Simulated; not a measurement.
Final energies of InF3 in kcal/mol relative to the state "singlet", each level at its own relaxed geometry (unnamed code in def2-TZVP with def2 ECPs; open shells unrestricted; singlets unrestricted at PBE, unrestricted at r2SCAN, unrestricted at B3LYP (VWN5), unrestricted at PBE0). Multiplicity 5 is not shown (unconverged, doubtful, dissociated or too high). An optimiser finds the nearest stationary point, so a lower structure may exist.

The multiplicity alone is fixed; the levels may sit in different spatial states of the open shells.

The structure taken as zero, at PBE0/def2-TZVP with def2 ECPs:

```xyz
4

In    -0.0003    -0.0002     0.0000
F     -1.6252    -1.0201     0.0243
F      0.0022     1.7850    -0.7030
F      1.6233    -0.7648     0.6786
```
Charge 0, spin multiplicity 1.

```json
[
 {"state": "singlet", "ends at PBE0 as": "bonds of the start, trigonal planar (D3h)", "PBE": "0.0", "r2SCAN": "0.0", "B3LYP (VWN5)": "0.0", "PBE0": "0.0"},
 {"state": "triplet", "ends at PBE0 as": "bonds of the start, pyramidal, angles summing to 276° (Cs)", "PBE": "75.7", "r2SCAN": "76.7", "B3LYP (VWN5)": "79.7", "PBE0": "82.6"}
]
```

Spin–orbit coupling is left out, which matters for heavy atoms.
